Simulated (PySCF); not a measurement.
A species of formula C4H5BCl2 has this rotational fingerprint, computed with PBE0-D3(BJ)/def2-SVP geometry optimisation, gas phase (PySCF 2.14.0):

| Item | Value |
| --- | --- |
| Rotational constants | A = 3191, B = 788.2, C = 632.1 MHz |
| Dipole components | \|μa\| = 2.81 D, \|μb\| = 0.38 D, \|μc\| = 0.00 D |
| Inertial defect | -0.01 u·Å² |
| κ | -0.88 |

Question: Which structure is it? (One computed conformer of each.)
A. `CCC#CB(Cl)Cl`
B. `[CH3:1][C:2]1=[CH:3][C@H:4]1[B:5]([Cl:6])[Cl:7]` with C3–C4–B5–Cl6 -153°
C. `[CH2:1]=[C:2]=[CH:3][CH2:4][B:5]([Cl:6])[Cl:7]` with C2–C3–C4–B5 -103°, C3–C4–B5–Cl6 -124°
D. `[CH2:1]=[CH:2]/[CH:3]=[CH:4]/[B:5]([Cl:6])[Cl:7]` with C1–C2–C3–C4 180°
E. `[Cl:1][B:2]([Cl:3])[C@:4]12[CH2:5][C@H:6]1[CH2:7]2` with Cl1–B2–C4–C5 164°
F. `CC=C=CB(Cl)Cl`

Answer: D. It is C=C/C=C/B(Cl)Cl, an asymmetric top, point group Cs. The candidates at the same level (rigid rotor, commonest isotopes):

| SMILES | A (MHz) | B (MHz) | C (MHz) | μa (D) | μb (D) | μc (D) | Δ (u·Å²) | point group | rotor |
| --- | --- | --- | --- | --- | --- | --- | --- | --- | --- |
| ClB(Cl)[C@]12C[C@H]1C2 | 2331 | 1522 | 973.8 | 1.83 | 0.00 | 0.48 | -29.80 | Cs | asymmetric top |
| CCC#CB(Cl)Cl | 2820 | 740.2 | 590.9 | 3.07 | 0.38 | 0.04 | -6.80 | near Cs | asymmetric top |
| CC1=C[C@H]1B(Cl)Cl | 2577 | 1120 | 934.6 | 2.52 | 0.43 | 0.12 | -106.70 | C1 | asymmetric top |
| CC=C=CB(Cl)Cl | 3276 | 840.5 | 700.1 | 2.53 | 0.59 | 0.06 | -33.70 | C1 | asymmetric top |
| C=C=CCB(Cl)Cl | 3248 | 905.2 | 732.2 | 0.75 | 0.70 | 0.38 | -23.66 | C1 | asymmetric top |
| C=C/C=C/B(Cl)Cl | 3191 | 788.2 | 632.1 | 2.81 | 0.38 | 0.00 | -0.01 | Cs | asymmetric top |

`CC=C=CB(Cl)Cl` has C 11 % too high; `C=C=CCB(Cl)Cl` has C 16 % too high; `CC1=C[C@H]1B(Cl)Cl` has C 48 % too high; `CCC#CB(Cl)Cl` has A 12 % too low; `ClB(Cl)[C@]12C[C@H]1C2` has B 93 % too high. In the right answer the mirror of this Cs structure is the ab plane, so μc vanishes by symmetry. No structure here is proved a minimum.

Timing: 6 timed runs behind this (PBE0-D3(BJ)/def2-SVP geometry optimisation; inputs of 12 atoms) took 40 s to 2.4 min of wall time each (median 62 s), on one thread of various Arm Neoverse processors. The hosts were shared with other jobs, which can slow a run.
